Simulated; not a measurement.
Values are calculated unless marked as measured or tabulated.
Species: the neon ion Ne2+. Configuration: [He] 2s2 2p4 (the NIST ground configuration).

Code: a radial shooting solver on a logarithmic mesh with Libxc functionals. Model: scalar-relativistic Kohn-Sham, BLYP, spin-polarised, spherical densities, point nucleus; open shells are filled with parallel spins first.

Energy parts (eV):
part                     energy
total                 -3450.167
kinetic                3451.501
electron-nucleus      -7988.799
Hartree                1395.570
exchange-correlation   -308.439

Orbitals (lengths in bohr, moments of r in powers of bohr):
orbital  occ.  eigenvalue (eV)     <r^4>
1s up       1        -882.9133  0.002960
1s down     1        -880.9101  0.002929
2s up       1         -79.8782     1.229
2s down     1         -75.2760     1.343
2p up       3         -56.8269     1.475
2p down     1         -52.0441     1.736

The highest occupied level is 2p down at -52.044 eV. For comparison, the ionisation energy in NIST's Atomic Spectra Database is 63.423 eV (measured). In exact Kohn-Sham theory the highest level is minus the ionisation energy, but local and semilocal functionals leave it too shallow, through self-interaction and a potential that decays too fast; potentials with the right tail come closer. The density falls to 0.001 e/bohr^3 at r = 2.38 bohr. Spin moment in Bohr magnetons: 2. Summed over all electrons, <r^2> = 5.031 bohr^2, which gives a Langevin (diamagnetic) susceptibility term of -3.98 x 10^-6 cm^3/mol.

Run on one thread of a shared host, so times are rough (Arm Neoverse N1): 0.11 s of CPU time, 0.11 s wall, 14 iterations on 2476 mesh points.
